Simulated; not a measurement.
# MP2, SCS-MP2 and SOS-MP2 from spin components

System: C4H9 (SMILES C[C-](C)C), charge -1, singlet, geometry from GFN2-xTB (a gas-phase anion, which may not be bound at this level). Level: MP2/3-21G. Sums are taken with unrounded values, so a last digit can differ.

The input:
Input:
```yaml
crystal:
  periodic: [false, false, false]
  atoms:
    - {symbol: C, position_ang: [0.00366132, -0.00257993, 0.50987381]}
    - {symbol: C, position_ang: [0.00604899, 1.42125247, -0.05700883]}
    - {symbol: H, position_ang: [-0.00171725, 1.48743097, -1.17683124]}
    - {symbol: H, position_ang: [-0.87186003, 1.98005613, 0.29102195]}
    - {symbol: H, position_ang: [0.89392380, 1.97203055, 0.27830152]}
    - {symbol: C, position_ang: [1.22682796, -0.71573222, -0.07658806]}
    - {symbol: H, position_ang: [1.27104904, -0.74055799, -1.19724426]}
    - {symbol: H, position_ang: [2.15487708, -0.23527963, 0.25807796]}
    - {symbol: H, position_ang: [1.26497933, -1.76050060, 0.25675066]}
    - {symbol: C, position_ang: [-1.23425894, -0.70454644, -0.05885878]}
    - {symbol: H, position_ang: [-1.29484415, -0.72889586, -1.17875997]}
    - {symbol: H, position_ang: [-1.27709886, -1.74894672, 0.27506338]}
    - {symbol: H, position_ang: [-2.15298495, -0.21570016, 0.28911112]}
basis:
  gaussian:
    orbitals: 3-21G.json
total_charge: -1
magnetization: {spin_polarized: false}
correlation: {method: mp2}
```
The basis file holds 3-21G in the JSON format of the Basis Set Exchange.

It gave an SCF energy of -155.714799 Eh, a same-spin correlation energy of -0.078196 Eh and an opposite-spin one of -0.294554 Eh.

Q: Work out the MP2, SCS-MP2 (6/5 and 1/3) and SOS-MP2 (1.3 and 0) correlation and total energies.

A: MP2: -0.294554 + (-0.078196) = -0.372750 Eh, total -156.087549 Eh, as the program printed. SCS-MP2: 1.2 × (-0.294554) + (-0.078196)/3 = -0.379530 Eh, total -156.094329 Eh. SOS-MP2: 1.3 × (-0.294554) = -0.382921 Eh, total -156.097720 Eh. Opposite spins carry 79 % of the MP2 correlation; same-spin pairs are already kept apart by exchange.
